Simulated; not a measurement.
Values are calculated unless marked as measured or tabulated.
Question: The mean radii <r> (bohr) of the occupied orbitals of an atom or ion are listed with their occupations. Code: a radial shooting solver on a logarithmic mesh with Libxc functionals. Model: Dirac Kohn-Sham, BLYP, spin-unpolarised, spherical densities, finite nucleus; Fermi nuclear charge, rms radius of each element as measured or else 0.836 A^(1/3) + 0.57 fm.

| orbital | occ. | <r> |
|---|---|---|
| 1s1/2 | 2 | 0.01529 |
| 2s1/2 | 2 | 0.06359 |
| 2p1/2 | 2 | 0.05196 |
| 2p3/2 | 4 | 0.06125 |
| 3s1/2 | 2 | 0.1653 |
| 3p1/2 | 2 | 0.1559 |
| 3p3/2 | 4 | 0.1728 |
| 3d3/2 | 4 | 0.1498 |
| 3d5/2 | 6 | 0.1548 |
| 4s1/2 | 2 | 0.3632 |
| 4p1/2 | 2 | 0.3632 |
| 4p3/2 | 4 | 0.3983 |
| 4d3/2 | 4 | 0.3999 |
| 4d5/2 | 6 | 0.4109 |
| 4f5/2 | 6 | 0.4146 |
| 4f7/2 | 8 | 0.4204 |
| 5s1/2 | 2 | 0.7866 |
| 5p1/2 | 2 | 0.8301 |
| 5p3/2 | 4 | 0.9129 |
| 5d3/2 | 3.6 | 1.074 |
| 5d5/2 | 5.4 | 1.106 |
| 6p1/2 | 1.66667 | 2.021 |
| 6p3/2 | 3.33333 | 2.225 |

Name the element and its charge. Open shells, if any, are shared by 2j + 1.

Answer: Z = 85, astatine, charge +3: At3+ in [Xe] 4f14 5d9 6p5. The 1s radius gives Z: for a bare nucleus <r> = (2 gamma + 1)/(2Z) with gamma = sqrt(1 - (Z/c)^2), 0.01511 bohr for Z = 85, and screening makes it slightly larger (0.01529 here). The occupations add up to 82, and the charge is Z minus that.

The run behind this took 0.17 s on one thread (processor not recorded).
